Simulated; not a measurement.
# One elementary step

Start structure (C₂H₇AlF₂, closed shell), relaxed at PBE0-D4/def2-TZVP:

```
12
angstrom
Al -0.1700 0.2006 0.2105
C 1.7446 0.2417 0.5311
C -1.0503 0.0155 -1.5103
F -1.1289 0.9232 1.4436
H -1.2782 -0.6901 1.8264
F -0.8665 -1.4070 1.3419
H 1.9881 0.1627 1.5940
H 2.1840 1.1764 0.1674
H 2.2577 -0.5718 0.0093
H -0.9302 0.9220 -2.1127
H -0.6265 -0.8083 -2.0926
H -2.1238 -0.1649 -1.4089
```

The step: C₂H₆AlF ([CH3][Al]([CH3])[F]) + HF → CH₃AlF₂ ([CH3][Al]([F])[F]) + CH₄; bonds formed: C2–H5; dative contacts that become bonds: Al1–F6; bonds broken: Al1–C2, H5–F6. Program: an electronic-structure code. Basis: def2-TZVPP and def2-QZVPP. Cores are frozen in the correlated methods. Extrapolation: Hartree–Fock as exp(−7.88 √X), correlation as X^−2.97. Energies below are by CCSD(T) at an estimated basis limit (MP2 extrapolated from triple and quadruple zeta, plus CCSD(T) − MP2 in triple zeta).

Q: What are the electronic barrier and the energy of the step, from the start structure to the end structure? (To be estimated.)

A: The calculation gives: Barrier 0.338 eV; step energy -1.621 eV (downhill); reverse barrier, their difference, 1.958 eV. Barrier and step energy count from the start structure, the reverse barrier from the end structure.

The saddle point: One imaginary mode of 414i cm⁻¹.
```tsv
pair	start (Å)	saddle (Å)	end (Å)
Al1–F6	2.09	1.95	1.65
C2–H5	3.42	1.64	1.10
Al1–C2	1.94	2.04	2.79
H5–F6	0.96	1.03	2.48
```

Zero-point energy (harmonic, PBE0-D4): ZPE is 2.337 eV at the start and 2.283 eV at the saddle, so the barrier goes from 0.338 to 0.284 eV.

T1 diagnostic: at most 0.012.

Labels in which every atom is bracketed show which atoms are joined, not bond orders.

For scale, one of the runs: CCSD(T)/def2-TZVPP, 264 basis functions, launched by `dft run in.yaml --threads 8 --pin off --events-out ev --progress --plain --max-ram 19148MiB`. The run took 2 min on 8 CPU threads of an Arm Neoverse V1 (shared host), with 6.7 GiB of host memory at its peak.
